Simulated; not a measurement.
Species: Eu+. Configuration: [Xe] 4f7 6s1 (the NIST ground configuration). Calculated with a radial shooting solver on a logarithmic mesh with Libxc functionals: scalar-relativistic Kohn-Sham, r2SCAN, spin-polarised, spherical densities, finite nucleus; open shells are filled with parallel spins first (spin-orbit coupling, left out, can overturn this in heavy ions); meta-GGA in the generalised Kohn-Sham scheme; Fermi nuclear charge, rms radius 5.1115 fm.

Normalised radial functions P(r) = r R(r), r in bohr:

```
   r/bohr * 5p down, o 4f up (the largest magnitude, 1.03, reaches the edge; | marks zero, & curves that meet)
  0.00239                             &
 0.003265                             &
  0.00446                             &
 0.006093                             &
 0.008324                             o*
  0.01137                             o*
  0.01554                             o *
  0.02123                             o  *
    0.029                             o   *
  0.03961                             o    *
  0.05412                             o    *
  0.07393                             |o *
    0.101                            *| o
    0.138                       *     |   o
   0.1885                     *       |       o
   0.2575                          *  |             o
   0.3518                             |      *             o
   0.4807                             |           *             o
   0.6619                             |   *                      o
   0.9043                  *          |                      o
    1.235       *                     |                o
    1.688       *                     |          o
    2.306               *             |     o
     3.15                       *     |  o
    4.303                            *|o
    5.879                             &
    8.032                             &
    10.97                             &
    14.99                             &
```

5p down: eigenvalue -28.847 eV, 3 radial nodes at r = 0.0965, 0.284, 0.721 bohr, <r> = 1.66 bohr, 90 % of the charge inside 2.43 bohr. 4f up: eigenvalue -10.494 eV, 0 radial nodes, <r> = 0.940 bohr, 90 % of the charge inside 1.64 bohr.

The run behind this took 0.21 s on one thread (processor not recorded).
